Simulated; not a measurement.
Values are calculated unless marked as measured or tabulated.
Valence configurations of the nobelium ion No2+ (all share [Rn]). Code: a radial shooting solver on a logarithmic mesh with Libxc functionals. Model: Dirac Kohn-Sham, PBE, spin-unpolarised, spherical densities, finite nucleus; open shells are shared between the two j in proportion to 2j + 1; Fermi nuclear charge, rms radius 5.9 fm (estimated from 0.836 A^(1/3) + 0.57 fm). Energies are relative to 5f14; eigenvalues in eV.

5f14: E (eV) 0.000; e(5f5/2) -22.020; e(5f7/2) -19.677
5f13.5 7p0.5: E (eV) 5.786; e(5f5/2) -26.074; e(5f7/2) -23.673; e(7p1/2) -12.940
5f13 7s1: E (eV) 6.794; e(5f5/2) -28.562; e(5f7/2) -26.105
5f13 6d1: E (eV) 9.354; e(5f5/2) -26.985; e(5f7/2) -24.532; e(6d3/2) -15.145; e(6d5/2) -14.170
5f13 7p1: E (eV) 13.092; e(5f5/2) -30.244; e(5f7/2) -27.783; e(7p1/2) -14.055
5f12 6d2: E (eV) 22.116; e(5f5/2) -32.045; e(5f7/2) -29.483; e(6d3/2) -16.736; e(6d5/2) -15.596
5f11 6d2 7s1: E (eV) 37.142; e(5f5/2) -39.011; e(5f7/2) -36.334; e(6d3/2) -19.458; e(6d5/2) -18.084
5f11 6d3: E (eV) 38.463; e(5f5/2) -37.185; e(5f7/2) -34.514; e(6d3/2) -18.252; e(6d5/2) -16.949

NIST lists [Rn] 5f14 as the ground configuration; this level of theory agrees among the configurations tried. The energies are those of spherical spin-averaged densities, not of single terms.

Run times: 8 timed runs behind this took 0.15 to 0.16 s of wall time each (median 0.16 s), on one thread (processor not recorded).
